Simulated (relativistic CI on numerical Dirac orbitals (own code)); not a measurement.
## One change at a time: Mt⁵²⁺

Base calculation: Dirac-Coulomb-Breit CI, orbitals from a KLI potential per configuration, a model potential for QED, unscaled Slater integrals.

Configurations in the expansion (outside the closed core [Ar] 3d10): 4s2 4p6 4d10 4f11, 4s2 4p6 4d9 4f12, 4s2 4p6 4d10 4f10 5s, 4s2 4p6 4d8 4f13, 4s2 4p6 4d10 4f9 5s2, 4s2 4p5 4d10 4f12, 4s2 4p6 4d10 4f10 5p, 4s2 4p6 4d10 4f9 5s 5p, 4s2 4p6 4d9 4f11 5s, 4s2 4p6 4d10 4f10 5d, 4s2 4p4 4d10 4f13, 4s2 4p6 4d9 4f10 5s2, 4s 4p6 4d10 4f12, 4s2 4p6 4d10 4f9 5p2, 4s2 4p5 4d9 4f13, 4s2 4p6 4d10 4f10 6s, 4p6 4d10 4f13, 4s 4p6 4d9 4f13, 4s 4p5 4d10 4f13, 4s 4p6 4d10 4f11 5s, 4p6 4d10 4f12 5s, 4p6 4d10 4f12 5p, 4p6 4d10 4f11 5s2. Levels of other configurations are missing.

Variants: (1) valence Slater integrals scaled by 0.9; (2) QED terms removed; (3) Breit term removed. Shifts of the energy above 4s2 4p6 4d10 4f11 4I°_15/2, in cm⁻¹, for the lowest level and the first level of each name with at least 55 % of one term (blank where a level changes its place among those of its configuration and J or its character, or is not in the variant):

| Level | Base | Δ(1) | Δ(2) | Δ(3) |
| --- | --- | --- | --- | --- |
| 4s2 4p6 4d10 4f11 4I°_15/2 | 0 | 0 | 0 | 0 |
| 4s2 4p6 4d10 4f11 2D°_5/2 | 135665 | -11925 | -5 | -8374 |
| 4s2 4p6 4d10 4f11 4I°_13/2 | 254291 | +1491 | -886 | +5424 |
| 4s2 4p6 4d10 4f11 4F°_7/2 | 314551 | -4013 | -878 | +766 |
| 4s2 4p6 4d10 4f11 4G°_9/2 | 344142 | -6713 | -887 | +797 |
| 4s2 4p6 4d10 4f11 2P°_1/2 | 364851 | -8440 | -877 | -1031 |
| 4s2 4p6 4d10 4f11 2I°_13/2 | 371778 | -10294 | -884 | +7248 |
| 4s2 4p6 4d10 4f11 2L°_17/2 | 387882 | -12831 | -877 | +11760 |
| 4s2 4p6 4d10 4f11 4D°_7/2 | 396401 | -11236 | -901 | -586 |
| 4s2 4p6 4d10 4f11 2G°_7/2 | 489474 | -21040 | -890 | +809 |
| 4s2 4p6 4d10 4f11 4I°_11/2 | 533238 | +340 | -1763 | +11328 |
| 4s2 4p6 4d10 4f11 2K°_13/2 | 607757 | -7589 | -1758 | +14791 |
| 4s2 4p6 4d10 4f11 2L°_15/2 | 641261 | -11160 | -1764 | +17143 |
| 4s2 4p6 4d10 4f11 4D°_1/2 | 658681 | -11091 | -1769 | +6707 |

At this charge energies of transitions that change n are usually good to better than 1 %, and those within a shell (Δn = 0) to a few per cent.

Ionisation energy from the two ground configurations alone: base 2994.16 eV; Breit term removed 2995.12 eV.

LS names give the leading component of a level, which can be under half, so a name can repeat, a term be missing and a line seem to break the LS rules.

Time and hardware: 4 timed runs behind this took 25 to 28 s of wall time each, on one thread (processor not recorded).
